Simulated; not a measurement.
All-electron atom: Md8+ in [Rn] 5f7.

Method: scalar-relativistic Kohn-Sham, PBEsol, spin-unpolarised, spherical densities, finite nucleus; Fermi nuclear charge, rms radius 5.89 fm (estimated from 0.836 A^(1/3) + 0.57 fm); computed with a radial shooting solver on a logarithmic mesh with Libxc functionals.

Energy parts (hartree):
part                       energy
total                 -35583.4475
kinetic                43719.8319
electron-nucleus      -91358.0223
Hartree                12601.8299
exchange-correlation    -547.0870

Orbitals (lengths in bohr, moments of r in powers of bohr):
orbital,occ.,eigenvalue (hartree),<r^4>,<1/r>,<r^2>,<r>
1s,2,-5376.479,1.172e-07,146.7,0.0001989,0.01181
2s,2,-1047.366,0.00001526,34.65,0.002932,0.04952
2p,6,-839.1064,0.00001547,27.26,0.002775,0.04751
3s,2,-275.8830,0.0005367,12.64,0.01884,0.1281
3p,6,-219.2723,0.0006940,10.60,0.02106,0.1346
3d,10,-177.0355,0.0005441,9.711,0.01770,0.1231
4s,2,-77.62411,0.01035,5.543,0.08521,0.2748
4p,6,-59.19650,0.01517,4.741,0.1023,0.3003
4d,10,-43.10372,0.01857,4.274,0.1105,0.3101
4f,14,-26.94250,0.01855,3.936,0.1038,0.2992
5s,2,-21.74473,0.1633,2.583,0.3428,0.5540
5p,6,-15.75954,0.2740,2.196,0.4408,0.6270
5d,10,-10.13790,0.4897,1.867,0.5774,0.7143
5f,7,-4.85943,1.450,1.437,0.9383,0.8996
6s,2,-6.66000,2.824,1.183,1.431,1.136
6p,6,-4.98058,5.515,0.9771,1.995,1.340

The highest occupied level is 5f at -132.23 eV. The density falls to 0.001 e/bohr^3 at r = 2.74 bohr. For comparison, the ionisation energy in NIST's Atomic Spectra Database is 144 eV (theoretical). In exact Kohn-Sham theory the highest level is minus the ionisation energy, but local and semilocal functionals leave it too shallow, through self-interaction and a potential that decays too fast; potentials with the right tail come closer. Summed over all electrons, <r^2> = 34.21 bohr^2, which gives a Langevin (diamagnetic) susceptibility term of -27.1 x 10^-6 cm^3/mol. The electron density at the nucleus is 1.494e+07 e/bohr^3 (large components only).

Beside tabulated values, note that spin-unpolarised runs miss the spin-polarisation part of the exchange energy of open shells, and scalar-relativistic runs lack spin-orbit coupling.

Time and hardware: the calculation behind this took 0.16 s of wall time on one thread (processor not recorded).
